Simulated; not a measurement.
`CC(F)[TeH]` at its PBE0-D4/def2-TZVP geometry, where that method's forces vanish. Charge 0, multiplicity 1. Te: def2 effective core potential.

```xyz
9

C    -0.8597   -0.3609   -0.3676
C     0.0445    0.3861    0.5659
F    -0.5299    1.5891    0.9164
Te    1.9798    0.9030   -0.3021
H    -1.0312    0.2083   -1.2818
H    -0.4145   -1.3208   -0.6350
H    -1.8203   -0.5482    0.1230
H     0.2432   -0.1649    1.4863
H     2.3882   -0.6918   -0.5052
```

Question: What forces (eV/Å) does B3LYP-D4/def2-TZVPP give on these atoms? (Estimate.)

Answer: The calculation gave: 
```
C1  -0.143 -0.116 -0.115
C2   0.077 -0.380  0.156
F3  -0.186  0.374  0.121
Te4  0.257  0.157 -0.096
H5  -0.003 -0.039  0.045
H6  -0.036  0.044  0.008
H7   0.038  0.001 -0.036
H8  -0.033  0.041 -0.069
H9   0.028 -0.082 -0.014
```

B3LYP here is the variant with VWN-RPA as its local correlation; programs differ in this.

Wall-clock times of runs on this molecule (9 atoms): PBE0-D4/def2-TZVPP single point, 2.5 s; PBE0-D4/def2-TZVP vibrational analysis, 2.1 min. They ran on 4 threads of virtual AMD Turin. The hosts were shared with other jobs. The program was a development build.
